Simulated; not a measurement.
`F[CH2][GeH]([F])[SiH3]` + NH₃ → `[NH2][GeH]([F])[SiH3]` + `CF`  (ligand exchange at a Ge–C bond)

Program: an electronic-structure code. Geometries: PBE0-D4/def2-TZVP. ΔE: electronic, gas phase. CCSD(T)/CBS is the MP2 limit (def2-TZVPP, def2-QZVPP) plus CCSD(T) − MP2 in def2-TZVPP, frozen cores. This one scheme is used for every species. Functionals use def2-TZVPP. B3LYP here is the variant with VWN-RPA as its local correlation; programs differ in this. For Ge outer-core shells are correlated without core-valence functions, which leaves a few kJ/mol of doubt a bond. Scalar relativity is left out up to krypton. Each species was taken in one conformer, which may not be the lowest.

Is it downhill or uphill in electronic energy at CCSD(T)/CBS, and by how much? (Best estimate.)

The program gave: Downhill: ΔE = -47.4 kJ/mol.

What do these levels give: PBE-D4, r2SCAN-D4, PBE0-D4, B3LYP-D4, ωB97X-V, B2PLYP, B3LYP, MP2/def2-TZVPP, CCSD/def2-TZVPP, CCSD(T)/def2-TZVPP, HF/CBS(def2), MP2/CBS(def2)? (Estimate.)

Computed: PBE-D4 -40.5, r2SCAN-D4 -45.4, PBE0-D4 -44.2, B3LYP-D4 -46.1, ωB97X-V -47.3, B2PLYP -49.7, B3LYP -47.4, MP2/def2-TZVPP -51.3, CCSD/def2-TZVPP -48.9, CCSD(T)/def2-TZVPP -48.0, HF/CBS(def2) -60.0, MP2/CBS(def2) -50.6 kJ/mol.

Largest T1 diagnostic among the species: 0.012.

In def2-TZVPP, CCSD(T) changes the Hartree–Fock value by +11.4 kJ/mol (the triples alone add +0.9 kJ/mol) and MP2 changes it by +8.1 kJ/mol. From PBE to PBE0 (25 % exact exchange), in def2-TZVPP and without D4, ΔE moves by −3.7 kJ/mol.

Wall times of runs on species here (4 to 11 atoms): PBE-D4/def2-TZVPP single point (4 runs), 0.7 to 4.1 s each on 2 to 4 threads; PBE0-D4/def2-TZVP relaxation (4 runs), 2.4 to 34 s each on 2 to 4 threads, plus one NVIDIA H100 GPU for one of the runs. They ran on AMD EPYC 7R13 or Arm Neoverse V2 (where recorded). Some hosts and some GPUs were shared, so the times are rough. The program was a development build.
